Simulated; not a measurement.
Bonds to the group Y in football cage [(HSn)11(YSn)O14(OH)6]2+, five-coordinate site. Gas-phase values, no solvent. Each species was relaxed from one start; no search for lower structures was made at this level. In the def2 sets, heavy atoms carry core potentials. Strings in code marks are SMILES.

All values below come from CAM-B3LYP-D3(BJ)/def2-SVP // PBE-D3(BJ)/def2-SVP. All candidates: charge +2, multiplicity 1.

```json
{
 "HOMO–LUMO gap": "7.99 eV",
 "HOMO": "-14.40 eV",
 "LUMO": "-6.41 eV"
}
```

### Question
Identify which member has these values.
(A) football cage [(HSn)11(vinylSn)O14(OH)6]2+, five-coordinate site
(B) football cage [(HSn)11(isopropylSn)O14(OH)6]2+, five-coordinate site
(C) football cage [(HSn)11(benzylSn)O14(OH)6]2+, five-coordinate site
(D) football cage [(HSn)11(n-butylSn)O14(OH)6]2+, five-coordinate site

### Answer
A, football cage [(HSn)11(vinylSn)O14(OH)6]2+, five-coordinate site. The others give football cage [(HSn)11(n-butylSn)O14(OH)6]2+, five-coordinate site: 7.76 eV, -14.11 eV, -6.35 eV; football cage [(HSn)11(isopropylSn)O14(OH)6]2+, five-coordinate site: 7.63 eV, -13.99 eV, -6.36 eV; football cage [(HSn)11(benzylSn)O14(OH)6]2+, five-coordinate site: 6.40 eV, -12.76 eV, -6.36 eV
